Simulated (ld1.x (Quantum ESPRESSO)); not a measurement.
**LDA (PZ) ultrasoft dataset for vanadium, scalar-relativistic all-electron reference.**

Input for ld1.x (Quantum ESPRESSO) 7.5:

```
&input
   title='V', zed=23., rel=1, dft='PZ', iswitch=3,
   config='[Ar] 3d3 4s2 4p0',
   nld=3, rlderiv=2.15, eminld=-7.0, emaxld=5.0, deld=0.02
 /
 &inputp
   pseudotype=3, tm=.true., lloc=-1, rcloc=1.45,
   nlcc=.false.,
   which_augfun='PSQ', rmatch_augfun=1.20,
   file_pseudopw='V.UPF', file_wfcaegen='ae.wfc', file_wfcncgen='nc.wfc', file_beta='beta', file_chi='chi', file_wfcusgen='us.wfc'
 /
6
3S  1  0   2.00   0.00  1.30  1.45  0.0
4S  2  0   2.00   0.00  1.30  1.45  0.0
3P  2  1   6.00   0.00  1.40  1.80  0.0
4P  3  1   0.00   0.00  1.40  1.80  0.0
3D  3  2   3.00   0.00  1.60  1.95  0.0
3D  3  2   0.00   0.05  1.60  1.95  0.0
 &test
   configts(1)='3s2 3p6 3d3 4s2 4p0'
 /
```

Command:

```bash
ld1.x < V.in > V.out
```

The program printed (shortened: banner, matrices, multipoles, cross overlaps and the repeated all-electron block are left out):

```
Program LD1 v.7.5
     --------------------------- All-electron run ----------------------------

     V
     scalar relativistic calculation

     atomic number is 23.00
     dft =PZ   lsd =0 sic =0 latt =0  beta=0.20 tr2=1.0E-14
     Exchange-correlation= PZ
                           (   1   1   0   0   0   0   0)
     mesh =1181 r(mesh) = 100.93793 a.u. xmin = -7.00 dx = 0.01250
     1 Ry =  13.60569312 eV, c = 137.03599908

     n l     nl                  e(Ry)          e(Ha)          e(eV)
     1 0     1S 1( 2.00)      -393.3037      -196.6518     -5351.1689
     2 0     2S 1( 2.00)       -44.1790       -22.0895      -601.0860
     2 1     2P 1( 6.00)       -36.9577       -18.4788      -502.8345
     3 0     3S 1( 2.00)        -5.1322        -2.5661       -69.8273
     3 1     3P 1( 6.00)        -3.2306        -1.6153       -43.9546
     3 2     3D 1( 3.00)        -0.3954        -0.1977        -5.3801
     4 0     4S 1( 2.00)        -0.3567        -0.1783        -4.8529
     4 1     4P 1( 0.00)        -0.1125        -0.0562        -1.5301

     final scf error:  4.8E-16 reached in  27 iterations

     Etot =   -1894.116398 Ry,    -947.058199 Ha,  -25770.766454 eV

     Ekin =    1910.647897 Ry,     955.323949 Ha,   25995.688953 eV
     Encl =   -4512.265327 Ry,   -2256.132663 Ha,  -61392.497328 eV
     Eh   =     793.743503 Ry,     396.871751 Ha,   10799.430514 eV
     Exc  =     -86.242471 Ry,     -43.121235 Ha,   -1173.388593 eV

     normalization and overlap integrals

     s(1S/1S) =  1.000000  <r> =   0.0666  <r2> =    0.0060  r(max) =   0.0435
     s(2S/2S) =  1.000000  <r> =   0.3091  <r2> =    0.1129  r(max) =   0.2565
     s(2P/2P) =  1.000000  <r> =   0.2745  <r2> =    0.0929  r(max) =   0.2074
     s(3S/3S) =  1.000000  <r> =   0.9504  <r2> =    1.0435  r(max) =   0.8204
     s(3P/3P) =  1.000000  <r> =   1.0180  <r2> =    1.2241  r(max) =   0.8411
     s(3D/3D) =  1.000000  <r> =   1.4464  <r2> =    2.8383  r(max) =   0.8843
     s(4S/4S) =  1.000000  <r> =   3.3220  <r2> =   12.7668  r(max) =   2.7237
     s(4P/4P) =  1.000000  <r> =   4.6184  <r2> =   25.2147  r(max) =   3.6310

     ------------------------ End of All-electron run ------------------------

     --------------------- Generating US pseudopotential ---------------------

      Generating local potential from pseudized AE potential:
      Matching radius rcloc =   1.4500

      Local pseudo, rcloc= 1.440 Estimated cut-off energy=    11.89 Ry
      Wfc-us  3S rcutus= 1.440  Estimated cut-off energy=    25.52 Ry
      Wfc-us  4S rcutus= 1.440  Estimated cut-off energy=    50.77 Ry
      Wfc-us  3P rcutus= 1.803  Estimated cut-off energy=    26.19 Ry
      Wfc-us  4P rcutus= 1.803  Estimated cut-off energy=    49.58 Ry
      Wfc-us  3D rcutus= 1.944  Estimated cut-off energy=    30.66 Ry
      Wfc-us  3D rcutus= 1.944  Estimated cut-off energy=    35.87 Ry

     Q pseudized with Bessel functions
     Expected ecutrho=     265.1325 due to l1=  2   l2=  2

     ------------------- End of pseudopotential generation -------------------

     Computing logarithmic derivative in   2.16144
     Computing logarithmic derivative in   2.16144
     Computing the partial wave expansion
     R is outside the sphere for l=    0 j= 0.00
     R is outside the sphere for l=    0 j= 0.00
     R is outside the sphere for l=    1 j= 0.00
     R is outside the sphere for l=    1 j= 0.00
     R is outside the sphere for l=    2 j= 0.00
     R is outside the sphere for l=    2 j= 0.00

     ---------------------- Testing the pseudopotential ----------------------

     V
     scalar relativistic calculation

     atomic number is 23.00   valence charge is 13.00
     dft =PZ   lsd =0 sic =0 latt =0  beta=0.20 tr2=1.0E-14
     mesh =1181 r(mesh) = 100.93793 xmin = -7.00 dx = 0.01250

     n l     nl             e AE (Ry)        e PS (Ry)    De AE-PS (Ry)
     1 0     3S   1( 2.00)       -5.13221       -5.13217       -0.00004
     2 1     3P   1( 6.00)       -3.23060       -3.23057       -0.00003
     3 2     3D   1( 3.00)       -0.39543       -0.39541       -0.00002
     2 0     4S   1( 2.00)       -0.35668       -0.35667       -0.00001
     3 1     4P   1( 0.00)       -0.11246       -0.11245       -0.00000

     eps = 1.0E-15  iter =  8

     Etot =   -1894.116398 Ry,    -947.058199 Ha,  -25770.766454 eV
     Etotps =  -142.458877 Ry,     -71.229438 Ha,   -1938.251762 eV

     Ekin =      32.988307 Ry,      16.494154 Ha,     448.828787 eV
     Encl =    -294.022838 Ry,    -147.011419 Ha,   -4000.384507 eV
     Ehrt =     115.980001 Ry,      57.990001 Ha,    1577.988308 eV
     Ecxc =     -16.200665 Ry,      -8.100332 Ha,    -220.421274 eV
     Epseu=      18.796317 Ry,       9.398159 Ha,     255.736925 eV

     ---------------------- End of pseudopotential test ----------------------
```

The ghost test of this file was not conclusive. Its overlap operator is not positive definite in a basis up to 400 Ry (lowest eigenvalue s -0.01, p -1.90), so the file is unfit for use: the generalised eigenproblem breaks down once the basis is large enough, and its test numbers describe a broken file.

Generation and configuration tests took about 1.7 s on one core of a shared server CPU.
